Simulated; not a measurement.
Starting geometry of a relaxation: O4Si4, start arrangement: linear chain, atoms in the order Si-O-Si-O-Si-O-Si-O.

```xyz
8

Si     0.0000     0.0000    -6.4617
O      0.0000     0.0000    -4.6155
Si     0.0000     0.0000    -2.7693
O      0.0000     0.0000    -0.9231
Si     0.0000     0.0000     0.9231
O      0.0000     0.0000     2.7693
Si     0.0000     0.0000     4.6155
O      0.0000     0.0000     6.4617
```
Charge 0, spin multiplicity 1.

What does the optimisation end at, by PBE0/def2-SVP, restricted?

After 53 energy evaluations the energy has fallen by 1034.8 kJ/mol and the atoms rearrange to a network that is three-dimensional, 8 bonds (1 O with 1 neighbour, 3 O with 2 neighbours, 3 Si with 2 neighbours, 1 Si with 3 neighbours). Against the start: Newly counted as bonds: Si1–Si7 (11.08 → 2.48 Å). The end point (C1): minimum.

Final geometry:
```xyz
8

Si     0.7824     1.7788    -1.0789
O     -0.1827     0.6029    -1.7536
Si    -1.1319    -0.7835    -2.0160
O     -0.5552    -1.7912    -0.8168
Si     0.2493    -2.1453     0.6288
O      0.4162    -0.6205     1.2954
Si     0.3686     1.0484     1.2559
O      0.0532     1.9104     2.4852
```

Another start of this set ends 201.0 kJ/mol lower at this level (three-dimensional, 8 bonds (4 O with 2 neighbours, 4 Si with 2 neighbours); D2d). The run left the line of its start without a push: numerical noise or an electronic solution of lower symmetry bent it. The multiplicity was held at 1; other spin states were not compared, and one may lie lower. Bonds are judged by distance (1.2 times the sum of covalent radii, 1.32 for bridging hydrogen, 1.5 where pieces are held stiffly; atoms across a flat four-ring of two O, N, S or halogen bridges, and doubly bridged s-block atoms, are not joined).
